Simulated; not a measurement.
One start relaxed at several levels (unnamed code in 6-31G; correlated levels with the program's default frozen cores; the program runs restricted): B(O)H, start shape: linear.

```xyz
3

B      0.0000     0.0000    -0.0682
O      0.0000     0.0000     1.3129
H      0.0000     0.0000    -1.2447
```
Charge 0, spin multiplicity 1.

FCI started from a stationary point reached with frozen-core CCSD(T)/6-31G. Bonds are judged by distance (1.2 times the sum of covalent radii, 1.32 for bridging hydrogen, 1.5 where pieces are held stiffly; atoms across a flat four-ring of two O, N, S or halogen bridges, and doubly bridged s-block atoms, are not joined).

| level | first stationary point | lowering from it (kcal/mol) | final structure | point group | B–O bonds (Å) | B–H bonds (Å) | lowest mode (cm⁻¹) | rough cost (core-s, shared machine) |
|---|---|---|---|---|---|---|---|---|
| HF | minimum | 0.0 | same bonds, linear | C∞v | 1.200 | 1.155 | 844 | 4 |
| r2SCAN | minimum | 0.0 | same bonds, linear | C∞v | 1.224 | 1.167 | 770 | 8 |
| MP2 | minimum | 0.0 | same bonds, linear | C∞v | 1.240 | 1.168 | 741 | 5 |
| CCSD(T) | minimum | 0.0 | same bonds, linear | C∞v | 1.236 | 1.176 | 719 | 9 |
| FCI | minimum | 0.0 | same bonds, linear | C∞v | 1.236 | 1.176 | 716 | 4000 (from a pre-relaxed start) |

CCSD(T): The T1 diagnostic is 0.026, a warning sign for a single-reference method.
FCI: Full CI is exact only within this basis and frozen core, and gives the lowest state of the symmetry of its starting determinant.
